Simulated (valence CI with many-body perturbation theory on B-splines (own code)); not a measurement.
Md⁸⁶⁺: electric-dipole lines

Level of theory: relativistic CI+MBPT: five valence electrons over a frozen Dirac-Fock core [Ne], a basis of 11 s, 11 p, 10 d, 8 f, 5 g, 2 h functions for each j, with the one-electron correlation potential Σ1 (screened to all orders), the two-electron term Σ2, the three-electron term Σ3, Breit, model QED; selected single and double excitations, second order for the rest, scaled by the run's own slope (own B-spline code, finite nucleus).

No measured spectrum was set against this ion. As an estimate, large intervals hold to a few tenths of a per cent, small ones and those within an open d or f shell to about a per cent. Among the levels kept, up to 3500 cm⁻¹ of a level comes from second order outside the variational space, and about a tenth of that is noise between levels of different J, which matters for small intervals.

Lines 201 to 250 of 596 in falling wavelength, among levels below 36871 × 10³ cm⁻¹, chosen from the strongest by gf and those to the six lowest levels. Wavelengths and rates use the calculated energies. Electric multipoles are in the length gauge, E1 and E2 with the static RPA response of the core. Weak lines are less certain than strong ones. Lines between different terms over intervals too small for the method are left out, as are lines whose strength nearly cancels. The highest levels of a list are the least certain.

Levels are named by their leading jj configuration (3d3/2^4 stands for four electrons in 3d with j = 3/2), which in mixed levels can hold well under half, so a name can repeat and another be missing. Letters in brackets count levels of one name in rising energy.

| λ vac (Å) | Upper | Lower | A (s⁻¹) | S (a.u.) |
| --- | --- | --- | --- | --- |
| 16.71 | (3s 3p1/2^2 3d3/2 3d5/2) J=5/2 [b] | (3s 3p1/2^2 3p3/2 3d3/2) J=5/2 [a] | 4.26e+11 | 5.89e-03 |
| 16.60 | (3s^2 3p1/2 3p3/2 3d5/2) J=3/2 [b] | (3s^2 3p1/2 3p3/2^2) J=3/2 | 4.63e+08 | 4.18e-06 |
| 16.52 | (3s^2 3p1/2 3p3/2 3d5/2) J=1/2 | (3s^2 3p1/2 3p3/2^2) J=3/2 | 2.17e+11 | 9.64e-04 |
| 12.76 | (3s^2 3p1/2 3p3/2^2) J=5/2 | (3s^2 3p1/2^2 3d5/2) J=5/2 | 7.53e+08 | 4.63e-06 |
| 9.301 | (3s^2 3p1/2 3p3/2^2) J=5/2 | (3s^2 3p1/2^2 3d3/2) J=3/2 | 1.55e+10 | 3.69e-05 |
| 7.705 | (3s 3p1/2^2 3p3/2 3d3/2) J=7/2 | (3s^2 3p1/2^2 3d5/2) J=5/2 | 1.14e+11 | 2.07e-04 |
| 7.602 | (3s 3p1/2^2 3p3/2 3d3/2) J=3/2 [b] | (3s^2 3p1/2^2 3d5/2) J=5/2 | 1.33e+10 | 1.15e-05 |
| 7.586 | (3s^2 3p1/2 3d3/2^2) J=5/2 | (3s^2 3p1/2^2 3d5/2) J=5/2 | 1.57e+10 | 2.02e-05 |
| 7.403 | (3s 3p1/2^2 3p3/2 3d3/2) J=5/2 [b] | (3s^2 3p1/2^2 3d5/2) J=5/2 | 8.04e+09 | 9.66e-06 |
| 7.115 | (3s^2 3p1/2 3d3/2^2) J=3/2 | (3s^2 3p1/2^2 3d5/2) J=5/2 | 1.71e+10 | 1.22e-05 |
| 6.554 | (3s 3p1/2 3p3/2^2 3d5/2) J=7/2 [a] | (3s^2 3p1/2 3p3/2 3d5/2) J=5/2 [b] | 3.17e+12 | 3.52e-03 |
| 6.476 | (3s 3p1/2 3p3/2^2 3d5/2) J=7/2 [a] | (3s^2 3p1/2 3p3/2 3d5/2) J=5/2 [a] | 1.27e+12 | 1.37e-03 |
| 6.470 | (3s 3p1/2 3p3/2^2 3d3/2) J=5/2 [b] | (3s^2 3p1/2 3p3/2 3d3/2) J=3/2 [c] | 4.09e+12 | 3.28e-03 |
| 6.465 | (3s 3p1/2 3p3/2^2 3d5/2) J=9/2 [b] | (3s^2 3p1/2 3p3/2 3d5/2) J=7/2 [b] | 3.86e+12 | 5.14e-03 |
| 6.436 | (3s 3p1/2 3p3/2^3) J=3/2 [a] | (3s^2 3p1/2 3p3/2^2) J=1/2 | 5.27e+11 | 2.78e-04 |
| 6.413 | (3s 3p1/2 3p3/2^2 3d3/2) J=1/2 [a] | (3s^2 3p1/2 3p3/2 3d3/2) J=1/2 [a] | 6.20e+12 | 1.61e-03 |
| 6.409 | (3s 3p1/2 3p3/2^2 3d5/2) J=9/2 [a] | (3s^2 3p1/2 3p3/2 3d5/2) J=7/2 [a] | 9.10e+12 | 1.18e-02 |
| 6.408 | (3s 3p1/2 3p3/2^2 3d5/2) J=1/2 [b] | (3s^2 3p1/2 3p3/2 3d5/2) J=3/2 [b] | 6.75e+12 | 1.75e-03 |
| 6.407 | (3s 3p1/2 3p3/2^2 3d3/2) J=5/2 [a] | (3s^2 3p1/2 3p3/2 3d3/2) J=3/2 [b] | 2.99e+12 | 2.33e-03 |
| 6.399 | (3s 3p1/2 3p3/2^2 3d3/2) J=5/2 [c] | (3s^2 3p1/2 3p3/2 3d3/2) J=3/2 [c] | 2.35e+12 | 1.82e-03 |
| 6.390 | (3s 3p1/2 3p3/2^2 3d5/2) J=7/2 [a] | (3s^2 3p1/2 3p3/2 3d5/2) J=7/2 [a] | 6.49e+12 | 6.68e-03 |
| 6.388 | (3s 3p1/2 3p3/2^2 3d3/2) J=7/2 [b] | (3s^2 3p1/2 3p3/2 3d3/2) J=5/2 [b] | 2.06e+12 | 2.12e-03 |
| 6.386 | (3s 3p1/2 3p3/2^2 3d3/2) J=3/2 [a] | (3s^2 3p1/2 3p3/2 3d3/2) J=3/2 [a] | 4.49e+12 | 2.31e-03 |
| 6.386 | (3s 3p1/2 3p3/2^2 3d3/2) J=1/2 [a] | (3s 3p1/2^2 3p3/2^2) J=1/2 | 5.13e+12 | 1.32e-03 |
| 6.376 | (3s 3p1/2 3p3/2^2 3d3/2) J=3/2 [e] | (3s^2 3p1/2 3p3/2 3d3/2) J=1/2 [b] | 5.63e+12 | 2.88e-03 |
| 6.374 | (3p1/2^2 3p3/2^2 3d3/2) J=7/2 | (3s 3p1/2^2 3p3/2 3d3/2) J=5/2 [b] | 3.56e+12 | 3.64e-03 |
| 6.371 | (3s 3p1/2 3p3/2^2 3d3/2) J=5/2 [a] | (3s^2 3p1/2 3p3/2 3d3/2) J=5/2 [a] | 2.71e+12 | 2.07e-03 |
| 6.361 | (3s 3p1/2 3p3/2^2 3d5/2) J=7/2 [b] | (3s^2 3p1/2 3p3/2 3d5/2) J=7/2 [b] | 1.23e+12 | 1.25e-03 |
| 6.358 | (3s 3p1/2 3p3/2^3) J=3/2 [a] | (3s^2 3p1/2 3p3/2^2) J=5/2 | 4.37e+11 | 2.22e-04 |
| 6.349 | (3s 3p1/2 3p3/2^2 3d5/2) J=11/2 | (3s^2 3p1/2 3p3/2 3d5/2) J=9/2 | 7.34e+12 | 1.11e-02 |
| 6.349 | (3s 3p1/2 3p3/2^2 3d5/2) J=1/2 [a] | (3s^2 3p1/2 3p3/2 3d5/2) J=3/2 [a] | 9.23e+12 | 2.33e-03 |
| 6.348 | (3s 3p1/2^2 3p3/2 3d3/2) J=5/2 [a] | (3s^2 3p1/2^2 3d3/2) J=3/2 | 1.45e+11 | 1.10e-04 |
| 6.342 | (3s 3p1/2 3p3/2^2 3d5/2) J=9/2 [b] | (3s^2 3p1/2 3p3/2 3d5/2) J=9/2 | 5.24e+12 | 6.60e-03 |
| 6.341 | (3s 3p1/2 3p3/2^2 3d5/2) J=7/2 [b] | (3s^2 3p1/2 3p3/2 3d5/2) J=5/2 [b] | 3.72e+12 | 3.75e-03 |
| 6.340 | (3s 3p1/2^2 3p3/2 3d3/2) J=3/2 [a] | (3s^2 3p1/2^2 3d3/2) J=3/2 | 1.03e+12 | 5.20e-04 |
| 6.335 | (3s 3p1/2^2 3p3/2 3d5/2) J=5/2 | (3s^2 3p1/2^2 3d5/2) J=5/2 | 3.74e+12 | 2.82e-03 |
| 6.332 | (3s 3p1/2 3p3/2^2 3d3/2) J=5/2 [a] | (3s^2 3p1/2 3p3/2 3d3/2) J=3/2 [a] | 4.64e+12 | 3.49e-03 |
| 6.332 | (3s 3p1/2^2 3p3/2^2) J=5/2 | (3s^2 3p1/2^2 3p3/2) J=3/2 | 5.35e+12 | 4.02e-03 |
| 6.327 | (3s 3p1/2 3p3/2^2 3d5/2) J=9/2 [c] | (3s^2 3p1/2 3p3/2 3d5/2) J=7/2 [b] | 8.05e+12 | 1.01e-02 |
| 6.324 | (3s 3p1/2^2 3p3/2 3d3/2) J=1/2 [a] | (3s^2 3p1/2^2 3d3/2) J=3/2 | 1.55e+11 | 3.88e-05 |
| 6.315 | (3s 3p1/2 3p3/2^2 3d3/2) J=7/2 [a] | (3s^2 3p1/2 3p3/2 3d3/2) J=5/2 [a] | 1.26e+13 | 1.25e-02 |
| 6.314 | (3s 3p1/2 3p3/2^2 3d3/2) J=5/2 [e] | (3s^2 3p1/2 3p3/2 3d3/2) J=3/2 [c] | 6.13e+12 | 4.57e-03 |
| 6.308 | (3s 3p1/2 3p3/2^2 3d3/2) J=7/2 [c] | (3s^2 3p1/2 3p3/2 3d3/2) J=5/2 [b] | 1.67e+13 | 1.65e-02 |
| 6.308 | (3s 3p1/2 3p3/2^3) J=3/2 [a] | (3s^2 3p1/2 3p3/2^2) J=3/2 | 1.57e+13 | 7.77e-03 |
| 6.308 | (3s 3p1/2 3p3/2^2 3d5/2) J=3/2 [b] | (3s^2 3p1/2 3p3/2 3d5/2) J=5/2 [b] | 4.42e+12 | 2.19e-03 |
| 6.305 | (3s 3p1/2 3p3/2^2 3d3/2) J=9/2 | (3s^2 3p1/2 3p3/2 3d3/2) J=7/2 | 1.36e+13 | 1.69e-02 |
| 6.304 | (3s 3p1/2 3p3/2 3d3/2^2) J=3/2 [g] | (3s^2 3p1/2 3d3/2^2) J=3/2 | 8.22e+12 | 4.06e-03 |
| 6.303 | (3s 3p1/2^2 3p3/2 3d5/2) J=7/2 [a] | (3s^2 3p1/2^2 3d5/2) J=5/2 | 6.20e+11 | 6.13e-04 |
| 6.302 | (3s 3p1/2 3p3/2^2 3d5/2) J=5/2 [d] | (3s^2 3p1/2 3p3/2 3d5/2) J=3/2 [b] | 2.81e+12 | 2.08e-03 |
| 6.300 | (3s 3p1/2 3p3/2^2 3d5/2) J=7/2 [c] | (3s^2 3p1/2 3p3/2 3d5/2) J=5/2 [b] | 7.60e+12 | 7.50e-03 |

Cost: the calculation behind this took 2.5 min (wall time) on one thread of Arm Neoverse V1. The host was shared with other jobs, which can slow a run.
